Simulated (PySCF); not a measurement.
B(H)(OAc)(OH) (C2H5BO3), SMILES CC(=O)OBO. Heavy atoms are numbered as in [BH:1]([O:3][C:4]([CH3:5])=[O:6])[OH:10]. Hydrogens are named by the atom that carries them.

Geometry: PBE0-D3(BJ)/def2-SVP. This is a generated structure with no PubChem entry under its InChIKey; it may be hypothetical. The values are those of a single conformer.

The numbers are results of PBE/def2-TZVP in PySCF, not measurements.

ESP charges are fitted to the potential on shells at 1.4 to 2.0 van der Waals radii. Atomic charges (e), one atom of each kind:

```
atom      Mulliken  ESP fit  meta-Löwdin    IAO
--------  --------  -------  -----------  -----
B1 (BH)       0.16     0.57         0.32   0.37
H on B1       0.02    -0.09         0.01   0.01
O3           -0.25    -0.53        -0.36  -0.39
C4            0.28     0.88         0.51   0.52
C5 (CH3)     -0.35    -0.74        -0.40  -0.49
O6           -0.24    -0.52        -0.40  -0.40
H on C5       0.14     0.20         0.14   0.17
O10 (OH)     -0.34    -0.62        -0.46  -0.50
H on O10      0.31     0.44         0.35   0.37
```

Give the Mayer and Wiberg (Löwdin basis) orders of the bonds. (An estimate is asked for; the answer gives what the named calculation found.)


```json
[
 {"bond": "B1–O3", "Mayer": "1.10", "Wiberg": "1.70"},
 {"bond": "O3–C4", "Mayer": "1.07", "Wiberg": "1.51"},
 {"bond": "C4–C5", "Mayer": "1.01", "Wiberg": "1.27"},
 {"bond": "C4–O6", "Mayer": "2.11", "Wiberg": "2.70"},
 {"bond": "B1–O10", "Mayer": "1.45", "Wiberg": "2.11"}
]
```
